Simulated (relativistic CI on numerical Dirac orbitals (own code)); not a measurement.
Computed by Dirac-Coulomb-Breit CI, separate exchange-only KLI orbitals for each configuration, a model potential for QED, unscaled Slater integrals (own radial code, finite nucleus).

The strongest absorption lines from the ground level of an ion, among the configurations computed and to levels below about 47100 eV (vacuum wavelength in nm, gf): 0.03307 (0.9), 0.03308 (0.84), 0.03825 (0.58), 0.05024 (1.3), 0.05041 (2), 0.05041 (2.8), 0.06369 (0.63), 0.08607 (0.67).

**Question.** Which ion is it?
A. Lv¹⁰⁷⁺
B. Lv¹⁰⁹⁺
C. Bh⁹⁸⁺
D. Lv¹⁰⁵⁺

**Answer.** A. Lv¹⁰⁷⁺ has 9 electrons and the ground level 2s2 2p5 2P°_3/2; the strongest line goes to 2s2 2p4 3d 2D_5/2. The pattern of lines fixes the number of electrons, and along that sequence the line energies rise steadily with the charge (about as its square where n changes within one kind of shell, about linearly where n is kept but much faster in heavy ions where fine structure, which grows about as Z⁴, sets the gap, and irregularly where shells cross), which fixes Z. Configurations outside the model, such as inner-shell arrays, can give stronger lines. At this charge energies of transitions that change n are usually good to better than 1 %, and those within a shell (Δn = 0) to a few per cent.

LS names give the leading component of a level, which can be under half, so a name can repeat, a term be missing and a line seem to break the LS rules.

Cost: the calculation behind this needed 1.1 s on one thread (processor not recorded).
